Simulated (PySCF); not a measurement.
Geometry (Å), atoms numbered from 1 in this order:
```xyz
21

Cr   -0.380    0.007   -0.307
C    -1.351    0.759    1.463
C     0.021    1.119    1.517
C     0.788   -0.078    1.545
C    -0.109   -1.179    1.500
C    -1.431   -0.666    1.451
H    -2.192    1.450    1.439
H     0.421    2.131    1.538
H     1.872   -0.141    1.630
H     0.172   -2.231    1.508
H    -2.345   -1.256    1.417
Ge    1.977   -0.002   -1.207
H     2.731   -1.264   -0.718
H     2.747    1.224   -0.656
H     2.084    0.033   -2.745
C    -0.113    1.519   -1.290
O     0.010    2.507   -1.870
C    -1.970    0.022   -1.197
O    -2.986    0.032   -1.733
C    -0.126   -1.494   -1.312
O    -0.010   -2.475   -1.904
```

Geometry: PBE0-D3(BJ)/def2-SVP; GIAO shifts from PySCF 2.14.0 with density-fitted response routines, gas phase, non-relativistic, averaged over equivalent atoms.

At B3LYP/pcSseg-1 (pcSseg-2 on Cr, pcSseg-2 on Ge) (363 basis functions):
```tsv
atoms	δ (ppm)
Cr1	-1782.1
C18	256.0
C16/C20	247.6
C2/C3/C4/C5/C6	92.2
H7/H8/H9/H10/H11	4.37
H13/H14/H15	4.06
O19	458.1
O17/O21	450.0
```

Referencing at the same level of theory: ⁵³Cr (-2841.46 ppm) vs CrO4 2-; ¹³C (179.24 ppm), ¹H (31.38 ppm) against TMS; ¹⁷O (334.04 ppm) against H2O.

Task: Estimate the result of repeating the calculation with PBE/pcSseg-1 (pcSseg-2 on Cr, pcSseg-2 on Ge).

Result: 
```csv
atoms,"δ at PBE/pcSseg-1 (pcSseg-2 on Cr, pcSseg-2 on Ge)",change
Cr1,-1811.4,-29.3
C18,237.7,-18.3
C16/C20,230.3,-17.3
C2/C3/C4/C5/C6,92.0,-0.2
H7/H8/H9/H10/H11,4.49,+0.12
H13/H14/H15,4.20,+0.14
O19,443.0,-15.1
O17/O21,438.5,-11.5
```

Shifts are taken against calculated references (same method and geometry level): CrO4 2- for ⁵³Cr (-2363.86 ppm); TMS for ¹³C (180.03 ppm), ¹H (31.20 ppm); ¹⁷O (334.63 ppm) against H2O.

The largest change is at Cr1 (Cr bonded to 8 C, Ge). Cost: 363 basis functions. The order of the carbon signals is the same at both levels.

Relativistic effects, spin–orbit coupling among them, are left out; they matter for Ge and for the light atoms bonded to it. Unscaled 17O shifts of doubly bonded oxygen tend to come out too high, by tens of ppm or more. Experimental scales use liquid or dissolved standards, which lie at an offset from isolated H2O (liquid H2O: subtract about 36 ppm).

Of two timed runs behind this (inputs of 21 atoms), the shorter took 96 s of wall time and the longer 2.9 min, on 2 threads of AMD EPYC 7B13. The hosts were shared with other jobs, which can slow a run.
